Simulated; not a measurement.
# Energy profile

The step: CH₃BF₂ ([CH3][B]([F])[F]) + H₂S → BHSF₂ ([F][B]([F])[SH]) + CH₄; bonds formed: B1–S6, C2–H5; bonds broken: B1–C2, H5–S6 (atoms numbered as in the saddle structure below).

B1  (-0.800, 0.191, -0.028)
C2  (0.774, 0.035, -0.796)
F3  (-1.719, -0.388, -0.824)
F4  (-0.971, 1.477, 0.334)
H5  (0.334, -0.587, 0.400)
S6  (-0.638, -0.995, 1.675)
H7  (1.623, 0.529, -0.323)
H8  (1.063, -0.928, -1.221)
H9  (0.433, 0.668, -1.621)
H10  (-0.099, -0.004, 2.405)
(Å)

Electronic energies by CCSD(T) at an estimated basis limit (MP2 extrapolated from triple and quadruple zeta, plus CCSD(T) − MP2 in triple zeta), on PBE0-D4/def2-TZVP structures; CH5BF2S, singlet; no counterpoise correction. Basis: def2-TZVPP and def2-QZVPP; cores frozen in the correlated methods. Extrapolation: Hartree–Fock as exp(−7.88 √X), correlation as X^−2.97.

Problem. Give the profile in kJ/mol, counted from the separated reactants. (To be estimated.)

Solution. The calculation gives:
```tsv
point	kJ/mol
separated: CH3BF2 (linked as [CH3][B]([F])[F]; B1, C2, F3, F4, H7, H8, H9; singlet) + H2S (H5, S6, H10; singlet)	0.0
start structure	-12.0
saddle	162.5
end structure	-55.2
separated: BHSF2 (linked as [F][B]([F])[SH]; B1, F3, F4, S6, H10; singlet) + CH4 (C2, H5, H7, H8, H9; singlet)	-49.8
```

T1 diagnostic: at most 0.013.

For scale, one of the runs: CCSD(T)/def2-TZVPP, 236 basis functions, launched by `dft run in.yaml --threads 4 --pin off --events-out ev --progress --plain --max-ram 9574MiB`. The run took 3.5 min on 4 CPU threads of an Arm Neoverse N1 (shared host), with 4.6 GiB of host memory at its peak.
